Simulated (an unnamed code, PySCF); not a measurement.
Reaction R1 + R2 → P1, each structure at its B3LYP-D3(BJ)/def2-TZVP stationary point, reached from a drawn start (curvature not checked).
R1: H2O3S (SMILES O=S(O)O), charge 0, multiplicity 1.
P1, H4O4S (SMILES O.O=S(O)O) (charge 0, multiplicity 1):
```xyz
9

O     -0.459     0.654     1.322
S     -0.887     1.341    -0.063
O      0.231     1.142    -0.997
O     -2.062     0.331    -0.575
H      0.172    -0.095     1.147
H     -1.661    -0.461    -0.972
O      1.238    -1.119     0.196
H      2.138    -1.363     0.432
H      1.290    -0.429    -0.491
```
R2, H2O (SMILES O) (charge 0, multiplicity 1):
```json
[
 {"atom": "O", "x (Å)": "0.0000", "y (Å)": "0.0000", "z (Å)": "0.3896"},
 {"atom": "H", "x (Å)": "0.0000", "y (Å)": "0.7650", "z (Å)": "-0.1949"},
 {"atom": "H", "x (Å)": "0.0000", "y (Å)": "-0.7650", "z (Å)": "-0.1949"}
]
```

P less R. No zero-point or thermal terms. One arrangement of each flexible species, with no search for the lowest. No counterpoise correction.

Frozen-core correlation throughout. CBS(a, b) extrapolates the correlation energy as X⁻³ and adds the Hartree–Fock energy of set b.

Codes used: the unnamed code with Gaussian orbitals; PySCF for the D3/D4 terms. Each number belongs to the level named beside it.

The comparison value is -0.506 eV (MP2/CBS(aug-cc-pV(T+d)Z, aug-cc-pV(Q+d)Z) + ΔCCSD(T)/aug-cc-pV(T+d)Z). It is a level with limits of its own, not the exact answer.

### Question
Order these levels by how close they come to the comparison value for the reaction energy, closest first: BLYP-D3(BJ)/def2-TZVPPD, PBE-D3(BJ)/def2-TZVPPD, BHLYP-D4/def2-TZVPPD. Give each level's value less the comparison value.

### Answer
PBE-D3(BJ)/def2-TZVPPD (-0.005 eV), BHLYP-D4/def2-TZVPPD (-0.016 eV), BLYP-D3(BJ)/def2-TZVPPD (0.037 eV)
